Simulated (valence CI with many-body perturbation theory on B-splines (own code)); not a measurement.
**Level structure of Cf⁶⁷⁺**

Computed by relativistic CI+MBPT: three valence electrons over a frozen Dirac-Fock core [Ar] 3d10, a basis of 11 s, 11 p, 9 d, 7 f, 5 g, 2 h, 1 i functions for each j, with the one-electron correlation potential Σ1 (screened to all orders), the two-electron term Σ2, the three-electron term Σ3, Breit, model QED; selected single and double excitations, second order for the rest (own B-spline code, finite nucleus).

The last digits are not significant, and no measured levels were compared; by estimate large intervals hold to a few tenths of a per cent, small ones and those within an open d or f shell to about a per cent.

Levels 1 to 45 of 71, with energies above the lowest level, (4s^2 4p1/2) J=1/2. "Leading %" is the weight of the configuration and term that name the level; weights of strongly mixed levels are sums over their largest components and can fall short. In the jj column 3d3/2^4 stands for four electrons in 3d with j = 3/2. Lifetimes count E1, E2, E3, M1 and M2 decay at the calculated energies, and are blank where another channel may lead or the interval is too uncertain; long ones can be off by a factor of two.

| No. | Configuration | Term | J | E (eV) | Leading % | Lifetime | Second component | Leading jj |
| --- | --- | --- | --- | --- | --- | --- | --- | --- |
| 1 | 4s2 4p | 2P° | 1/2 | 0.0 | 100 |  |  | 4s^2 4p1/2 (100 %) |
| 2 | 4s 4p2 | 4P | 1/2 | 166.5 | 49 | 11.6 ps | 32 % 4s 4p2 2S | 4s 4p1/2^2 (100 %) |
| 3 | 4s2 4p | 2P° | 3/2 | 447.4 | 99 | 859 ps |  | 4s^2 4p3/2 (99 %) |
| 4 | 4s 4p2 | 4P | 3/2 | 592.3 | 88 | 13.3 ps | 9 % 4s 4p2 2D | 4s 4p1/2 4p3/2 (100 %) |
| 5 | 4s 4p2 | 2D | 5/2 | 605.6 | 64 | 27.0 ps | 36 % 4s 4p2 4P | 4s 4p1/2 4p3/2 (99 %) |
| 6 | 4s 4p2 | 2D | 3/2 | 622.7 | 56 | 214 fs | 36 % 4s 4p2 2P | 4s 4p1/2 4p3/2 (95 %) |
| 7 | 4s 4p2 | 2P | 1/2 | 625.3 | 68 | 122 fs | 31 % 4s 4p2 4P | 4s 4p1/2 4p3/2 (100 %) |
| 8 | 4s2 4d | 2D | 3/2 | 699.2 | 95 | 89.6 fs |  | 4s^2 4d3/2 (95 %) |
| 9 | 4s2 4d | 2D | 5/2 | 785.7 | 99 | 863 fs |  | 4s^2 4d5/2 (99 %) |
| 10 | 4p3 | 2P° | 3/2 | 788.1 | 46 | 299 fs | 26 % 4p3 2D° | 4p1/2^2 4p3/2 (94 %) |
| 11 | 4s 4p 4d | 4F° | 3/2 | 831.4 | 76 | 2.78 ps | 18 % 4s 4p 4d 2D° | 4s 4p1/2 4d3/2 (98 %) |
| 12 | 4s 4p 4d | 4F° | 5/2 | 844.1 | 40 | 10.4 ps | 34 % 4s 4p 4d 2F° | 4s 4p1/2 4d3/2 (99 %) |
| 13 | 4s 4p 4d | 4D° | 1/2 | 863.5 | 54 | 95.7 fs | 40 % 4s 4p 4d 2P° | 4s 4p1/2 4d3/2 (100 %) |
| 14 | 4s 4p 4d | 2P° | 3/2 | 867.3 | 31 | 79.9 fs | 29 % 4s 4p 4d 4D° | 4s 4p1/2 4d3/2 (95 %) |
| 15 | 4s 4p 4d | 4P° | 5/2 | 932.4 | 39 | 890 fs | 31 % 4s 4p 4d 4D° | 4s 4p1/2 4d5/2 (100 %) |
| 16 | 4s 4p 4d | 2F° | 7/2 | 942.7 | 39 | 1.06 ps | 38 % 4s 4p 4d 4F° | 4s 4p1/2 4d5/2 (98 %) |
| 17 | 4s 4p 4d | 2F° | 5/2 | 951.4 | 51 | 953 fs | 22 % 4s 4p 4d 2D° | 4s 4p1/2 4d5/2 (99 %) |
| 18 | 4s 4p 4d | 2P° | 3/2 | 953.8 | 39 | 591 fs | 33 % 4s 4p 4d 2D° | 4s 4p1/2 4d5/2 (96 %) |
| 19 | 4p2 4d | 2D | 3/2 | 1022.3 | 42 | 3.28 ps | 33 % 4p2 4d 4F | 4p1/2^2 4d3/2 (99 %) |
| 20 | 4s2 4f | 2F° | 5/2 | 1041.0 | 99 | 1.36 ps |  | 4s^2 4f5/2 (99 %) |
| 21 | 4s 4p2 | 4P | 5/2 | 1046.9 | 63 | 481 fs | 36 % 4s 4p2 2D | 4s 4p3/2^2 (99 %) |
| 22 | 4s2 4f | 2F° | 7/2 | 1069.5 | 98 | 1.99 ps |  | 4s^2 4f7/2 (98 %) |
| 23 | 4s 4p2 | 2S | 1/2 | 1072.0 | 67 | 172 fs | 20 % 4s 4p2 4P | 4s 4p3/2^2 (99 %) |
| 24 | 4s 4p2 | 2P | 3/2 | 1076.6 | 59 | 83.2 fs | 31 % 4s 4p2 2D | 4s 4p3/2^2 (99 %) |
| 25 | 4p2 4d | 2D | 5/2 | 1121.2 | 35 | 911 fs | 18 % 4p2 4d 4D | 4p1/2^2 4d5/2 (97 %) |
| 26 | 4s 4p 4f | 4G | 5/2 | 1186.5 | 66 | 1.11 ps | 12 % 4s 4p 4f 4F | 4s 4p1/2 4f5/2 (99 %) |
| 27 | 4s 4p 4f | 4G | 7/2 | 1197.1 | 39 | 1.25 ps | 27 % 4s 4p 4f 2G | 4s 4p1/2 4f5/2 (98 %) |
| 28 | 4s 4p 4f | 2D | 5/2 | 1203.9 | 29 | 1.19 ps | 24 % 4s 4p 4f 2F | 4s 4p1/2 4f5/2 (98 %) |
| 29 | 4s 4p 4f | 4F | 3/2 | 1204.6 | 48 | 985 fs | 39 % 4s 4p 4f 2D | 4s 4p1/2 4f5/2 (99 %) |
| 30 | 4s 4p 4f | 4D | 7/2 | 1217.2 | 38 | 2.15 ps | 27 % 4s 4p 4f 4F | 4s 4p1/2 4f7/2 (99 %) |
| 31 | 4s 4p 4f | 2G | 9/2 | 1228.1 | 40 | 2.34 ps | 33 % 4s 4p 4f 4G | 4s 4p1/2 4f7/2 (100 %) |
| 32 | 4p3 | 4S° | 3/2 | 1229.1 | 54 | 92.1 fs | 44 % 4p3 2D° | 4p1/2 4p3/2^2 (98 %) |
| 33 | 4p3 | 2D° | 5/2 | 1230.9 | 92 | 135 fs |  | 4p1/2 4p3/2^2 (92 %) |
| 34 | 4s 4p 4f | 2G | 7/2 | 1231.7 | 44 | 1.97 ps | 26 % 4s 4p 4f 2F | 4s 4p1/2 4f7/2 (99 %) |
| 35 | 4s 4p 4f | 2D | 5/2 | 1234.0 | 42 | 1.53 ps | 31 % 4s 4p 4f 2F | 4s 4p1/2 4f7/2 (96 %) |
| 36 | 4p3 | 2P° | 1/2 | 1243.0 | 94 | 115 fs | 5 % 4s 4p 4d 2P° | 4p1/2 4p3/2^2 (94 %) |
| 37 | 4s 4p 4d | 4D° | 3/2 | 1291.5 | 44 | 118 fs | 35 % 4s 4p 4d 4P° | 4s 4p3/2 4d3/2 (99 %) |
| 38 | 4s 4p 4d | 4P° | 1/2 | 1291.8 | 83 | 132 fs | 15 % 4s 4p 4d 4D° | 4s 4p3/2 4d3/2 (99 %) |
| 39 | 4s 4p 4d | 4D° | 5/2 | 1292.3 | 44 | 102 fs | 24 % 4s 4p 4d 4F° | 4s 4p3/2 4d3/2 (95 %) |
| 40 | 4s 4p 4d | 4F° | 7/2 | 1298.2 | 43 | 131 fs | 42 % 4s 4p 4d 2F° | 4s 4p3/2 4d3/2 (97 %) |
| 41 | 4s 4p 4d | 2D° | 3/2 | 1316.2 | 60 | 64.6 fs | 18 % 4s 4p 4d 4P° | 4s 4p3/2 4d3/2 (96 %) |
| 42 | 4s 4p 4d | 2F° | 5/2 | 1323.3 | 65 | 56.0 fs | 16 % 4s 4p 4d 2D° | 4s 4p3/2 4d3/2 (96 %) |
| 43 | 4s 4p 4d | 2P° | 1/2 | 1325.0 | 69 | 55.8 fs | 23 % 4s 4p 4d 4D° | 4s 4p3/2 4d3/2 (95 %) |
| 44 | 4s 4p 4d | 4F° | 9/2 | 1364.4 | 100 | 1.87 ns |  | 4s 4p3/2 4d5/2 (100 %) |
| 45 | 4p2 4f | 2F° | 5/2 | 1375.0 | 41 | 893 fs | 30 % 4p2 4f 4G° | 4p1/2^2 4f5/2 (99 %) |

The ionisation energy to 4s2 1S_0 of the next ion comes out as 5194.2 eV (NIST: 5190 ± 40 eV (theoretical)). All 71 levels together are meant to be complete up to 1602.6 eV.

Cost: the calculation behind this took 1.7 min (wall time) on one thread of Arm Neoverse V2. The host was shared with other jobs, which can slow a run.
